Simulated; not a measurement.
`[F][GeH]([F])[Cl]` + `C=NCF` → `C=[N][GeH]([F])[Cl]` + `FCF` at 400 K and 1 bar (formal exchange of groups at a Ge–F bond).

Computed with an electronic-structure code on PBE0-D4/def2-TZVP structures; ΔE is electronic, products minus reactants. CBS: MP2 limit from def2 TZ/QZ plus the TZ coupled-cluster correction, frozen cores. This one scheme is used for every species. For Ge outer-core shells are correlated without core-valence functions, which leaves a few kJ/mol of doubt a bond. Scalar relativity is left out up to krypton. Each species was taken in one conformer, which may not be the lowest.

```tsv
species	CCSD(T)/CBS energy (Eh)	H − E (kJ/mol)	S (J/(mol·K))
`[F][GeH]([F])[Cl]`	-2736.19042	61.4	338.7
`C=NCF`	-232.96675	183.2	298.1
`C=[N][GeH]([F])[Cl]`	-2730.30204	142.7	379.0
`FCF`	-238.82660	101.8	260.0
```

H − E and S are ideal-gas, rigid-rotor, harmonic terms from PBE0-D4/def2-TZVP, for one conformer and one mirror image of each species. 1 Eh = 2625.50 kJ/mol, R = 8.31446 J/(mol·K).

Question: By hand: ΔE, ΔH, ΔS and ΔG.

Answer: ΔE = (-2730.30204) + (-238.82660) − (-2736.19042) − (-232.96675) = 0.02853 Eh = 74.9 kJ/mol. Δ(H − E) = 142.7 + 101.8 − 61.4 − 183.2 = -0.1, so ΔH = 74.8 kJ/mol. ΔS = 379.0 + 260.0 − 338.7 − 298.1 = 2.2 J/(mol·K). ΔG = 74.8 − 400 × (2.2)/1000 = 73.9 kJ/mol.

Question: By hand: the equilibrium constant, and the temperature at which ΔG would vanish if ΔH and ΔS stayed fixed.

Answer: log₁₀ K = −ΔG/(RT ln 10) = -9.7. ΔG = 0 at ΔH/ΔS = 34000 K, far beyond where these terms or the molecules hold.

The number of gas molecules stays the same, so ΔS is small and ΔH decides. A doubt of 5 kJ/mol in ΔE shifts log₁₀ K by 0.7 here. Other conformers and mirror images would add mixing entropy, several J/(mol·K) or more a flexible species. These are equilibria of isolated gas molecules and say nothing of rates. Largest T1 diagnostic: 0.012 (customary marks: 0.02 for closed shells, 0.045 for open ones).

Wall times of runs on species here (5 to 8 atoms): PBE0-D4/def2-TZVP relaxation (4 runs), 2.4 to 28 s each; PBE0-D4/def2-TZVP vibrational analysis (4 runs), 7 to 76 s each. They ran on 2 to 4 threads of Arm Neoverse V2 or Intel Xeon 6975P-C (where recorded). Some hosts were shared, and the program was a development build.
